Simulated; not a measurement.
All-electron atom: V+ in [Ar] 3d4. All-electron calculation, scalar-relativistic Kohn-Sham, LDA (Slater exchange, Perdew-Wang correlation), spin-polarised, spherical densities, finite nucleus; open shells are filled with parallel spins first; Fermi nuclear charge, rms radius 3.6002 fm. Program: a radial shooting solver on a logarithmic mesh with Libxc functionals.

Unscreened Slater integrals over Kohn-Sham orbitals (cm^-1). They are taken over the spin-up orbitals.

F0(3d,3d): 136540
F2(3d,3d): 60191
F4(3d,3d): 36899
F0(3d,3p): 159370
F2(3d,3p): 71904
G1(3d,3p): 89309
G3(3d,3p): 53066
F0(3d,3s): 163810
G2(3d,3s): 66393
F0(3d,2p): 199500
F2(3d,2p): 31465
G1(3d,2p): 21527
G3(3d,2p): 12182
F0(3p,3p): 192730
F2(3p,3p): 95977
F0(3p,3s): 199330
G1(3p,3s): 131810
F0(3p,2p): 263530
F2(3p,2p): 50475
G0(3p,2p): 19776
G2(3p,2p): 20513
F0(3s,3s): 206650
F0(3s,2p): 275800
G1(3s,2p): 22265
F0(2p,2p): 730740
F2(2p,2p): 342690

Derived for the open shells (J is the average intra-shell exchange parameter used in DFT+U). 3d: Racah B = F2/49 - 5 F4/441 = 810.0 cm^-1, C = 35 F4/441 = 2928 cm^-1, C/B = 3.62, F4/F2 = 0.613, J = (F2 + F4)/14 = 6935 cm^-1.

Run time: the calculation behind this took 0.2 s on one thread (processor not recorded).
